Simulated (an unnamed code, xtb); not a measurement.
One start relaxed at several levels (xtb for GFN2-xTB, else the unnamed code in def2-TZVP; the unnamed code runs restricted): H6S2Si2 (intended: SMILES [SiH3][SiH](S)S), force-field geometry of the drawing.

```xyz
10

Si     0.9361    -0.9413     0.6630
Si    -0.1459     0.9506     0.1785
S      0.2281     1.4803    -1.8674
S     -2.2523     0.6605     0.4707
H      2.3789    -0.7439     0.4602
H      0.4559    -2.0126    -0.2221
H      0.6779    -1.3061     2.0637
H      0.3291     2.0273     1.0599
H     -0.3155     0.2693    -2.3348
H     -2.2920    -0.3839    -0.4717
```
Charge 0, spin multiplicity 1.

The start has about Cs symmetry, which a relaxation tends to keep; saddle points are then followed down their imaginary modes, and whether a run stops on one can hang on numerical noise. Bonds are judged by distance (1.2 times the sum of covalent radii, 1.32 for bridging hydrogen, 1.5 where pieces are held stiffly; atoms across a flat four-ring of two O, N, S or halogen bridges, and doubly bridged s-block atoms, are not joined).

```tsv
level	first stationary point	lowering from it (kcal/mol)	final structure	point group	Si–Si bonds (Å)	S–Si bonds (Å)	Si–H bonds (Å)	lowest mode (cm⁻¹)	rough cost (core-s, shared machine)
GFN2-xTB	probably a minimum with a very soft mode (23i cm⁻¹, likely numerical noise: displacing and relaxing again returns to the same energy)	0.0	same bonds	Cs	2.326	2.173	1.452 to 1.468	21	-
B3LYP (VWN5)-D3(BJ)	minimum	0.0	same bonds	Cs	2.339	2.155	1.479 to 1.486	84	200
```

GFN2-xTB: Another start of this set ends 1.15 kcal/mol lower at this level (same bonds; that end against this one: another conformation, H–S–Si–Si torsions 61/165° against 59/60°; C1).
B3LYP (VWN5)-D3(BJ): Another start of this set ends 0.31 kcal/mol lower at this level (same bonds; that end against this one: another conformation, H–S–Si–Si torsions 58/177° against 48°; C1).
